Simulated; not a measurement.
Coupled-cluster diagnostics for AlMe2(NMe2) (C4H12AlN).

Geometry of the singlet (PBE-D4/def2-SVP):

```xyz
18

Al    0.4696   -0.2500   -0.6906
C     0.0991    0.6392   -2.4110
H     0.1868    1.7444   -2.3358
H    -0.9307    0.4281   -2.7720
H     0.7988    0.3057   -3.2052
C     1.8252   -1.6543   -0.4124
H     2.2724   -1.9888   -1.3715
H     1.4025   -2.5522    0.0874
H     2.6598   -1.2985    0.2301
N    -0.5068    0.2656    0.7425
C    -1.5489    1.2721    0.6855
C    -0.3331   -0.2812    2.0741
H    -2.5440    0.8660    0.9954
H    -1.6595    1.6728   -0.3429
H    -1.3371    2.1377    1.3617
H     0.4687   -1.0476    2.0882
H    -0.0568    0.5057    2.8195
H    -1.2662   -0.7646    2.4570
```

Correlated methods freeze 10 core orbitals.

Problem. Estimate the CCSD(T) correlation energy, the shares of MP2 and (T), T1 and the reference's ⟨S²⟩ for: charge 0, singlet, own geometry in def2-SVP; charge 1, doublet, vertical in def2-SVP; and the rough time on 2 threads of AMD EPYC 7R13 on a shared host and a share (18 GiB) of an NVIDIA H100 80GB HBM3.

Solution. 
```tsv
state	basis	correlation (eV)	MP2 share (%)	(T) share (%)	T1	⟨S²⟩ (pure)	wall time
charge 0, singlet, own geometry	def2-SVP	-25.114	88.7	2.8	0.012	0.00 (0.00)	12 s
charge 1, doublet, vertical	def2-SVP	-24.035	87.5	2.8	0.014	0.76 (0.75)	16 s
```
Customary marks for T1 are 0.02 (closed shells), 0.045 (open shells) and about 0.05 (3d metals). T1 stays under 0.02 throughout.
